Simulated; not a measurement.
Question: All-electron atom: Rf V in [Xe] 4f14 5d10 5f14 6p6 7p2 (not the ground configuration). Calculated with a radial shooting solver on a logarithmic mesh with Libxc functionals: Dirac Kohn-Sham, BP86, spin-unpolarised, spherical densities, point nucleus; open shells fill j = l - 1/2 first. Some entries of the table are withheld. Estimate them.

orbital,occ.,eigenvalue (eV),r(max) (bohr),<r> (bohr)
1s1/2,2,-157857.2,0.006307,0.01119
2s1/2,2,-31012.85,0.03962,0.04608
2p1/2,2,-29991.14,0.02710,0.03659
2p3/2,4,-22778.17,0.03777,0.04863
3s1/2,2,-8161.431,0.1130,0.1211
3p1/2,2,-7703.013,0.1038,0.1129
3p3/2,4,-5988.139,0.1247,0.1344
3d3/2,4,-5311.026,0.09487,0.1151
3d5/2,6,-4993.583,0.1002,0.1211
4s1/2,2,-2263.948,0.2504,0.2607
4p1/2,2,-2051.435,0.2456,0.2574
4p3/2,4,-1577.805,0.2845,0.2977
4d3/2,4,(1),0.2708,0.2904
4d5/2,6,(2),0.2813,0.3016
4f5/2,6,-750.8933,0.2330,0.2826
4f7/2,8,-727.6960,0.2374,0.2880
5s1/2,2,-578.2082,0.5055,0.5249
5p1/2,2,-488.9183,0.5144,0.5388
5p3/2,4,-362.0005,0.5905,0.6221
5d3/2,4,-234.7524,0.6197,0.6722
5d5/2,6,-216.2459,0.6427,0.6994
6p1/2,2,-101.4057,1.110,(3)
6p3/2,4,-78.2292,1.304,(4)
5f5/2,6,-72.8953,0.7322,0.8937
5f7/2,8,-69.7478,0.7472,0.9162
7p1/2,2,-34.0679,2.568,2.737
7p3/2,0,-29.3735,2.950,3.099

Answer: 
(1) 4d3/2 eigenvalue (eV): -1256.190
(2) 4d5/2 eigenvalue (eV): -1174.535
(3) 6p1/2 <r> (bohr): 1.216
(4) 6p3/2 <r> (bohr): 1.434

Cost: the run behind this took 0.2 s of wall time on one thread (processor not recorded).
